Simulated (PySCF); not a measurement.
PySCF was given this input:
```python
from pyscf import gto, scf, dft

mol = gto.M(
    atom='''
C     0.73080000    0.28530000    0.78140000
C     0.81290000   -0.81900000   -0.29210000
Si   -0.98180000   -0.45530000   -0.84250000
C    -0.56640000    0.99130000    0.33690000
H     1.60120000    0.94110000    0.80280000
H     0.61410000   -0.14870000    1.77440000
H     1.56060000   -0.59170000   -1.05070000
H     1.04610000   -1.80480000    0.10510000
H    -1.98680000   -1.39520000   -0.34160000
H    -1.21750000   -0.14490000   -2.25260000
H    -0.36160000    1.93100000   -0.17410000
H    -1.25170000    1.21090000    1.15310000
''',
    basis='6-31g',
    spin=2,
    verbose=4,
)

mf = dft.UKS(mol)
mf.xc = 'b97-1'
mf.kernel()
mf.analyze()
```

Task: Predict the number of basis functions from B97-1/6-31G (PySCF).

Result: 56

Task: Estimate the <S^2> that B97-1/6-31G returns for this input.

Result: 2.007

Task: What is the computed dipole moment (B97-1/6-31G)?

Result: 3.89 D

Task: Estimate the total energy that B97-1/6-31G returns for this input.

Result: -408.209766 Ha

Task: Estimate the nuclear repulsion energy that B97-1/6-31G returns for this input.

Result: 167.8189 Eh

Task: Predict the HOMO energy from B97-1/6-31G.

Result: -1.27 eV

The molecule is silacyclobutane, run here as a triplet (`spin=2`). This is an excited state: the ground state is a closed-shell singlet. The HOMO is the highest occupied spin-up level. The SCF solution isn't shown to be the lowest triplet.
